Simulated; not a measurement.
Np2+, 91 electrons, occupied as [Rn] 5f5. All-electron calculation, scalar-relativistic Kohn-Sham, PBE, spin-polarised, spherical densities, point nucleus; open shells are filled with parallel spins first (spin-orbit coupling, left out, can overturn this in heavy ions). Program: a radial shooting solver on a logarithmic mesh with Libxc functionals.

Local quantities along the radius. ELF = 1/(1 + alpha^2) is the electron localisation function; alpha = (tau - tau_W)/tau_unif compares the Pauli kinetic energy density with that of the uniform gas (summed over spins). tau is taken from the large components.

r (bohr)	ELF	alpha
0.0007364	1.000	0.01807
0.001014	1.000	0.02067
0.001385	0.999	0.02444
0.001908	0.999	0.03048
0.002606	0.998	0.04024
0.003589	0.997	0.05818
0.004904	0.992	0.09257
0.006753	0.972	0.1701
0.009226	0.889	0.3530
0.0127	0.614	0.7926
0.01736	0.352	1.357
0.0239	0.421	1.173
0.03265	0.680	0.6867
0.04461	0.728	0.6119
0.06143	0.453	1.099
0.08393	0.400	1.225
0.1156	0.689	0.6717
0.1579	0.531	0.9395
0.2175	0.351	1.360
0.2971	0.704	0.6490
0.4091	0.524	0.9539
0.5589	0.354	1.352
0.7697	0.646	0.7398
1.052	0.429	1.153
1.448	0.499	1.002
1.978	0.582	0.8482
2.703	0.257	1.699
3.722	0.018	7.325
5.085	0.000	44.97
7.002	0.000	378.1

On this mesh the ELF has minima near r = 0.020, 0.072, 0.19, 0.48, 1.2 bohr, which separate the shells, and maxima near 0.038 (0.74), 0.12 (0.69), 0.30 (0.70), 0.77 (0.65), 1.7 (0.59).

Self-consistent cycle (total energy in hartree, residual of the potential): 1: -28750.30602, 2e+01; 2: -28765.16591, 9e+00; 3: -28767.16536, 1e+00; 4: -28766.69925, 7e-01; 5: -28766.79217, 3e-01; 6: -28766.82365, 7e-02; 7: -28766.82585, 1e-03; 8: -28766.82588, 4e-03; 9: -28766.82591, 3e-04; 10: -28766.82591, 1e-04; 11: -28766.82591, 5e-06; 12: -28766.82591, 4e-06; 13: -28766.82591, 1e-07; 14: -28766.82591, 1e-08.

Cost: the run behind this took 0.37 s on one thread (processor not recorded).
